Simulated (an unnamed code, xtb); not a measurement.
AsGeH3K2: which of two structures lies lower

We compare X, a singlet given by its coordinates, with Y, a singlet given by its coordinates. Both are isolated molecules in the gas phase, relaxed with B3LYP-D3(BJ)/def2-SVP.

X (Å):

```xyz
7

As   -1.3649    0.1406   -0.4686
Ge    0.7125    0.9525    0.8581
K     2.1161   -0.4836   -1.7112
K    -0.0529   -1.9841    1.8236
H     1.4807    1.7151   -0.3522
H    -2.0199    1.4546   -0.9202
H    -0.9594   -0.2143   -1.9124
```

Close contacts (Å): As1–Ge2 2.60, As1–K4 3.39, Ge2–K3 3.26, Ge2–K4 3.18, K3–K4 4.41, As1–H6 1.54, As1–H7 1.54, Ge2–H5 1.62, K3–H5 2.66.

Y (Å):

```xyz
7

As    0.7485   -0.2633   -1.8032
Ge   -0.8277    0.8039   -0.0411
K     2.5137    0.9676    0.6591
K    -0.6812   -1.4671    2.3540
H     0.1712   -1.6764   -1.7798
H     0.2074    2.0633    0.1193
H    -0.0051    0.1226   -3.0823
```

Close contacts (Å): As1–Ge2 2.59, As1–K3 3.27, Ge2–K3 3.42, Ge2–K4 3.30, K3–K4 4.36, As1–H5 1.53, As1–H7 1.53, Ge2–H6 1.64, K3–H6 2.61.

Task: Estimate E(Y) − E(X) at the level CCSD(T)/def2-SVP + ΔMP2/def2-TZVPP.

Result: Calculated at CCSD(T)/def2-SVP + ΔMP2/def2-TZVPP: E(Y) − E(X) = −7.88 kJ/mol, so structure Y lies lower.

How the difference moves with the method:

```
                             level               geometry  E(Y) − E(X) (kJ/mol)  departure from the last row (kJ/mol)  job, with rough time for the two
             B3LYP-D3(BJ)/def2-SVP  B3LYP-D3(BJ)/def2-SVP                   −5.87                                 +2.01             optimisation, 4.7 min
                       HF/def2-SVP  B3LYP-D3(BJ)/def2-SVP                   −3.67                                 +4.21           part of the CCSD(T) run
                      MP2/def2-SVP  B3LYP-D3(BJ)/def2-SVP                   −5.77                                 +2.11           part of the CCSD(T) run
                  CCSD(T)/def2-SVP  B3LYP-D3(BJ)/def2-SVP                   −8.74                                 −0.87                      single point
CCSD(T)/def2-SVP + ΔMP2/def2-TZVPP  B3LYP-D3(BJ)/def2-SVP                   −7.88                                                   single point, 2.7 min
```

None of the levels shown reverses the order. The largest departure from CCSD(T)/def2-SVP + ΔMP2/def2-TZVPP is that of HF/def2-SVP, 4.21 kJ/mol. Levels run at GFN2-xTB geometries aren't shown. The last row adds to CCSD(T) the change of the MP2 difference between the two basis sets, here +0.87 kJ/mol.

With harmonic frequencies from B3LYP-D3(BJ)/def2-SVP (ideal gas, rigid rotor, one conformer each, 298.15 K, 1 atm): on the last row, ΔE + ΔZPE = −7.02 kJ/mol. A mode under 50 cm⁻¹ makes harmonic enthalpies and free energies unreliable, so none is given.

The correlated steps freeze 28 core orbitals; the filled d shell of As and Ge is correlated; the last core shell of K is correlated, in a basis made for valence electrons. Run with the unnamed code; the last row on 2 threads of Intel(R) Xeon(R) Processor @ 2.50GHz (Skylake/Cascade Lake) on a shared host.
